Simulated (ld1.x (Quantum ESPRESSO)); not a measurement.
## Scattering properties, ultrasoft potential for fermium (Fm)

```json
{
  "Element": "Fm (Z = 100)",
  "Generator": "ld1.x (Quantum ESPRESSO) 7.5",
  "Type": "ultrasoft",
  "Functional": "LDA (PZ)",
  "Relativity": "scalar-relativistic",
  "Frozen core": "[Xe] 4f14 5d10",
  "Valence charge": "22",
  "Reference configuration": "5f12 6s2 6p6 6d0 7s2 7p0",
  "Partial waves": "6s (bound): rcut 1.65, rcutus 2.10 bohr; 7s (bound): rcut 1.65, rcutus 2.10 bohr; 6p (bound): rcut 2.10, rcutus 2.30 bohr; 7p (bound, empty): rcut 2.10, rcutus 2.30 bohr; 6d (bound, empty): rcut 2.65, rcutus 3.70 bohr; 6d channel at 1 Ry: rcut 2.65, rcutus 3.70 bohr; 5f (bound): rcut 0.90, rcutus 1.00 bohr; 5f channel at 0.15 Ry: rcut 0.90, rcutus 1.00 bohr",
  "Local potential": "all-electron potential smoothed inside 2.60 bohr (lloc = -1)",
  "Core correction": "Bessel-smoothed model core inside 0.60 bohr",
  "Augmentation charge": "PSQ, inside the norm-conserving radii"
}
```

The phase is arctan(r·u′/u) with u = r·R(r), unwrapped; energies in Ry, scanned from -6 to 5 Ry. A pole is an energy at which the radial function vanishes at the test radius. The pseudo phase is shifted by a multiple of π to meet the all-electron one at the reference energy, and phase errors are pseudo minus all-electron; the curves can meet again beyond the range given. Levels narrower than the energy grid can be missing from the lists of poles.

```json
{"channel": "s", "radius (bohr)": "4.01", "reference energy (Ry)": "-0.31", "poles, all-electron": "-4.43, 0.31, 3.99", "poles, pseudo": "-4.43, -0.10, -0.07, 0.20, 2.71", "unbroken range about the reference energy with phases within 0.05 rad": "below -0.2", "phase error 1 Ry above the reference energy (rad)": "-6.356"}
{"channel": "p", "radius (bohr)": "4.01", "reference energy (Ry)": "-0.07", "poles, all-electron": "-1.83, 1.32", "poles, pseudo": "-1.83, 1.30, 3.94", "unbroken range about the reference energy with phases within 0.05 rad": "-1.8 to 2.3", "phase error 1 Ry above the reference energy (rad)": "-0.002"}
{"channel": "d", "radius (bohr)": "4.01", "reference energy (Ry)": "-0.05", "poles, all-electron": "0.28, 2.97", "poles, pseudo": "0.39, 1.97", "unbroken range about the reference energy with phases within 0.05 rad": "below 0.3", "phase error 1 Ry above the reference energy (rad)": "-0.005"}
{"channel": "f", "radius (bohr)": "4.01", "reference energy (Ry)": "-0.38", "poles, all-electron": "-0.36, 2.05", "poles, pseudo": "-0.36, 2.05", "unbroken range about the reference energy with phases within 0.05 rad": "not even at the reference energy", "phase error 1 Ry above the reference energy (rad)": "-0.001"}
```

The ghost test of this file was not conclusive. Its overlap operator is not positive definite in a basis up to 400 Ry (lowest eigenvalue s -5.40, d -8.24), so the file is unfit for use: the generalised eigenproblem breaks down once the basis is large enough, and its test numbers describe a broken file.

Phases in the p channel:

```tsv
E (Ry)	all-electron	pseudo
-6.00	1.466	1.466
-5.74	1.464	1.464
-5.48	1.461	1.461
-5.22	1.458	1.458
-4.96	1.455	1.455
-4.70	1.452	1.452
-4.44	1.448	1.448
-4.18	1.444	1.444
-3.92	1.439	1.439
-3.66	1.434	1.434
-3.40	1.428	1.428
-3.14	1.421	1.421
-2.88	1.413	1.413
-2.62	1.404	1.404
-2.36	1.391	1.391
-2.10	1.370	1.370
-1.84	-1.515	-1.522
-1.58	-1.768	-1.768
-1.32	-1.800	-1.800
-1.06	-1.835	-1.835
-0.80	-1.884	-1.884
-0.54	-1.966	-1.966
-0.28	-2.131	-2.131
-0.02	-2.598	-2.598
0.24	-3.753	-3.754
0.50	-4.346	-4.348
0.76	-4.546	-4.548
1.02	-4.643	-4.646
1.28	-4.705	-4.709
1.54	-4.753	-4.759
1.80	-4.797	-4.809
2.06	-4.844	-4.869
2.32	-4.907	-4.967
2.58	-5.008	-5.219
2.84	-5.230	-6.528
3.10	-5.991	-7.504
3.36	-7.162	-7.703
3.62	-7.519	-7.788
3.88	-7.651	-7.844
4.14	-7.719	-7.891
4.40	-7.762	-7.943
4.66	-7.793	-8.016
4.92	-7.816	-8.165
```

Time and hardware: the calculation behind this took 1.3 s of wall time on one thread (processor not recorded).
